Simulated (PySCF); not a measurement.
C3H10O2Si2.
InChI=1S/C3H10O2Si2/c1-4-7-5-2-3-6/h2-3H,7H2,1,6H3/b3-2+

Level of theory: TDDFT B3LYP/def2-SVPD, vertical, gas phase, core orbitals frozen in the response in PySCF. One conformer (not necessarily the lowest) at the GFN2-xTB geometry, without solvent, vibrations or thermal averaging. Torsions of this conformer, `[CH3:1][O:2][SiH2:3][O:4]/[CH:5]=[CH:6]/[SiH3:7]`: C1–O2–Si3–O4 171°, O2–Si3–O4–C5 90°, Si3–O4–C5–C6 -174°.

List the vertical singlet excitations with oscillator strengths and describe the spectrum.

| state | E (eV) | ν̃ (cm⁻¹) | f | \|μ\| (D) | main configurations (H = HOMO, L = LUMO) |
| --- | --- | --- | --- | --- | --- |
| S1 | 6.11 | 49300 | 0.052 | 1.50 | H→L+1 (50%), H→L (28%), H→L+2 (21%) |
| S2 | 6.34 | 51100 | 0.070 | 1.70 | H→L+2 (73%), H→L (16%) |
| S3 | 6.60 | 53250 | 0.337 | 3.67 | H→L+3 (42%), H→L (31%), H→L+1 (22%) |
| S4 | 6.67 | 53810 | 0.187 | 2.72 | H→L+3 (52%), H→L (20%), H→L+1 (19%) |
| S5 | 6.92 | 55840 | 0.0003 | 0.11 | H→L+4 (55%), H→L+5 (36%) |
| S6 | 6.99 | 56390 | 0.0079 | 0.55 | H→L+5 (57%), H→L+4 (36%) |
| S7 | 7.06 | 56970 | 0.0041 | 0.39 | H-1→L (52%), H-1→L+1 (45%) |
| S8 | 7.17 | 57850 | 0.0036 | 0.36 | H→L+6 (71%), H→L+7 (22%) |

Triplets, Tamm–Dancoff:

| state | E (eV) | λ (nm) | main configurations (H = HOMO, L = LUMO) |
| --- | --- | --- | --- |
| T1 | 4.25 | 292.1 | H→L (81%), H→L+1 (15%) |
| T2 | 6.03 | 205.5 | H→L+1 (60%), H→L+2 (25%), H→L (11%) |
| T3 | 6.28 | 197.6 | H→L+2 (66%), H→L+1 (19%) |

The lowest singlet comes at 203 nm (590 kJ/mol) in the ultraviolet; it is of moderate strength; its leading configuration is HOMO→LUMO+1 (50%). The most intense listed level is S3 at 6.60 eV (188 nm, f = 0.337), 0.49 eV above S1. Löwdin shares by element: HOMO carbon 61% or more, oxygen 20% or more, silicon 6% or more; LUMO carbon 51% or more, oxygen 9% or more, silicon 8% or more (atoms not listed hold the other 33%). The oscillator strengths of these states sum to 0.662; summed over the whole spectrum of an exact calculation they would give the number of electrons, 72 (Thomas–Reiche–Kuhn). The listed states span 1.06 eV. Of the 8 states listed, 4 reach f = 0.01 and 1 stays under 0.0005. No computed singlet lies in the visible range (380 to 750 nm); the lowest, at 203 nm, stands 2.85 eV above its violet end (3.26 eV). Singlets were solved by full linear response, triplets in the Tamm–Dancoff approximation.

Time: 85 s; peak memory 0.94 GiB. Hardware: an Arm Neoverse N1 with one thread, no GPU, shared host with 64 logical CPUs at a one-minute load of 58.
